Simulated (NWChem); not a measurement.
System: C2H9AlO; SMILES of its parts O(C)C.[AlH3]

Output (shortened):

```
             Northwest Computational Chemistry Package (NWChem) 7.3.0
             --------------------------------------------------------

                             Geometry "geometry" -> ""
                             -------------------------

 Output coordinates in angstroms (scale by  1.889725989 to convert to a.u.)

  No.       Tag          Charge          X              Y              Z
 ---- ---------------- ---------- -------------- -------------- --------------
    1 Al                  13.0000    -0.19723900     1.52915100    -0.05838200
    2 H                    1.0000    -1.69626800     1.69858000     0.51239900
    3 H                    1.0000     1.04976300     2.05884900     0.81682400
    4 H                    1.0000    -0.01905200     1.52989300    -1.66649200
    5 C                    6.0000     1.33445100    -1.01292200     0.13595700
    6 O                    8.0000     0.02364100    -0.45234700     0.29411700
    7 C                    6.0000    -1.03513200    -1.32377000    -0.12672600
    8 H                    1.0000     1.54465000    -1.22200000    -0.93525900
    9 H                    1.0000     2.04977900    -0.26286400     0.51954200
   10 H                    1.0000     1.41130500    -1.94882100     0.72721100
   11 H                    1.0000    -0.99636900    -2.26469000     0.46026800
   12 H                    1.0000    -0.94933100    -1.54912100    -1.21173900
   13 H                    1.0000    -1.98322700    -0.79194200     0.07250500

 Effective nuclear repulsion energy (a.u.)     175.7342925970

  xc_inp: hfexch multiplicative factor not found.

                                 NWChem DFT Module
                                 -----------------

 Summary of "ao basis" -> "ao basis" (spherical)
 ------------------------------------------------------------------------------
       Tag                 Description            Shells   Functions and Types
 ---------------- ------------------------------  ------  ---------------------
 Al                          6-31g*                  8       18   4s3p1d
 H                           6-31g*                  2        2   2s
 C                           6-31g*                  6       14   3s2p1d
 O                           6-31g*                  6       14   3s2p1d

            General Information
            -------------------
          SCF calculation type: DFT
          Wavefunction type:  closed shell.
          No. of atoms     :    13
          No. of electrons :    42
           Alpha electrons :    21
            Beta electrons :    21
          Charge           :     0
          Spin multiplicity:     1
          Use of symmetry is: off; symmetry adaption is: off
          Maximum number of iterations: 150
          AO basis - number of functions:    78
                     number of shells:    44
          Convergence on energy requested:  1.00D-06
          Convergence on density requested:  1.00D-05
          Convergence on gradient requested:  5.00D-04

              XC Information
              --------------
                     Hartree-Fock (Exact) Exchange  1.000

      Superposition of Atomic Density Guess
      -------------------------------------

 Sum of atomic energies:        -396.41760408

      Non-variational initial energy
      ------------------------------

 Total energy =    -398.211268
 1-e energy   =    -894.371110
 2-e energy   =     320.425549
 HOMO         =      -0.340954
 LUMO         =       0.036374

     ---------------------------------------------
      Total Density - Mulliken Population Analysis
     ---------------------------------------------

[...]

                     NWChem Electrostatic Potential Fit Module
                     -----------------------------------------

 Atom parameters

 Number of atoms is                                   13
 Number of basis functions is                         78

 Grid parameters

 Maximum number of grid points is                  48080
 Number of grid points is                          48079
 Grid range                                     0.300000 nm
 Grid spacing                                   0.020000 nm
 Probe radius                                   0.070000 nm
 Atom radius factor                             1.000000

 Atomic radii

    1    0.100000
    6    0.147000
    8    0.136000
   13    0.195000
 FASTESP  F
  using M.O. file = ./job.movecs

    Atom              Coordinates                           Charge

                                                  ESP

    1 Al   -0.019724    0.152915   -0.005838    0.609884
    2 H    -0.169627    0.169858    0.051240   -0.290964
    3 H     0.104976    0.205885    0.081682   -0.290481
    4 H    -0.001905    0.152989   -0.166649   -0.297808
    5 C     0.133445   -0.101292    0.013596    0.086720
    6 O     0.002364   -0.045235    0.029412   -0.216851
    7 C    -0.103513   -0.132377   -0.012673    0.086064
    8 H     0.154465   -0.122200   -0.093526    0.049783
    9 H     0.204978   -0.026286    0.051954    0.065894
   10 H     0.141131   -0.194882    0.072721    0.040980
   11 H    -0.099637   -0.226469    0.046027    0.039986
   12 H    -0.094933   -0.154912   -0.121174    0.050049
   13 H    -0.198323   -0.079194    0.007251    0.066743
                                            ------------
                                               -0.000000

 Dipole moment                                  2.093016

 Quadrupole moment Qxx                         -1.345774
                   Qyy                         12.491579
                   Qzz                        -11.145805

 RMS deviation kJ/mol                           0.067441

 RRMS %                                        22.332688
```

Level: Hartree-Fock/6-31G* (spherical d). Coordinates come from a PBE-D3(BJ)/def2-SVP optimisation.

Q: Reconstruct the input file.

A: This is not unique; one that fits is the input that was run:
```
start job
memory heap 200 mb stack 900 mb global 1100 mb
geometry units angstroms noautosym nocenter noautoz
  Al    -0.197239     1.529151    -0.058382
  H     -1.696268     1.698580     0.512399
  H      1.049763     2.058849     0.816824
  H     -0.019052     1.529893    -1.666492
  C      1.334451    -1.012922     0.135957
  O      0.023641    -0.452347     0.294117
  C     -1.035132    -1.323770    -0.126726
  H      1.544650    -1.222000    -0.935259
  H      2.049779    -0.262864     0.519542
  H      1.411305    -1.948821     0.727211
  H     -0.996369    -2.264690     0.460268
  H     -0.949331    -1.549121    -1.211739
  H     -1.983227    -0.791942     0.072505
end
basis spherical
  * library 6-31g*
end
dft
  xc hfexch
  iterations 150
  mulliken
end
task dft energy
esp
  recalculate
  probe 0.07
  range 0.3
  factor 1.0
  spacing 0.02
end
task esp
```
